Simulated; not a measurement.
Mean bond length (Å) of eight silicon and germanium compounds: PBE-D3(BJ) beside B3LYP-D3(BJ), computed with an electronic-structure code for isolated molecules in the bases named; differences from unrounded values. The eight are the first of their class met in an unordered collection, after screening for sound electronic states; none was chosen by its value. Each level has its own optimised geometry.

| molecule | basis | B3LYP-D3(BJ) | PBE-D3(BJ) | difference |
|---|---|---|---|---|
| Si(F)(OH)(NH2)2 (FH₅N₂OSi), SMILES [Si](N)(N)(F)O | def2-SVP | 1.302 | 1.312 | 0.010 |
| Ge(H)3(OSiH3) (GeH6OSi), SMILES [SiH3][O][GeH3] | def2-SVP | 1.568 | ? | ? |
| C₂H₆F₂OSi, SMILES COC[SiH](F)F | def2-SVP | 1.358 | 1.367 | 0.009 |
| CH₆O₂Si₂, SMILES O=C([SiH3])[SiH2]O | def2-SVP | 1.521 | 1.533 | 0.012 |
| Si(H)(F)(Cl)(OMe) (CH4ClFOSi), SMILES CO[SiH](F)Cl | def2-SVP | 1.438 | 1.447 | 0.010 |
| Si(Cl)3(SiH3) (Cl3H3Si2), SMILES [SiH3][Si](Cl)(Cl)Cl | def2-SVP | 1.858 | ? | ? |
| C₄H₁₂Si₂, SMILES CC[C@@H]1C[SiH2][SiH2]1 | def2-SVP | 1.424 | ? | ? |
| CH8FNOSi2, SMILES C(F)[SiH2]N[SiH2]O | def2-SVP | 1.431 | 1.441 | 0.010 |

Q: Fill in the missing entries. (Estimate from the structure and the level; the computed values follow.)

A: 
- C₄H₁₂Si₂, SMILES CC[C@@H]1C[SiH2][SiH2]1, PBE-D3(BJ): 1.431
- C₄H₁₂Si₂, SMILES CC[C@@H]1C[SiH2][SiH2]1, difference: 0.007
- Si(Cl)3(SiH3) (Cl3H3Si2), SMILES [SiH3][Si](Cl)(Cl)Cl, PBE-D3(BJ): 1.867
- Si(Cl)3(SiH3) (Cl3H3Si2), SMILES [SiH3][Si](Cl)(Cl)Cl, difference: 0.008
- Ge(H)3(OSiH3) (GeH6OSi), SMILES [SiH3][O][GeH3], PBE-D3(BJ): 1.581
- Ge(H)3(OSiH3) (GeH6OSi), SMILES [SiH3][O][GeH3], difference: 0.013

PBE-D3(BJ) lies below B3LYP-D3(BJ) in 0 and above it in 8 of the eight; the mean signed difference is 0.010 and the largest 0.013 Å.
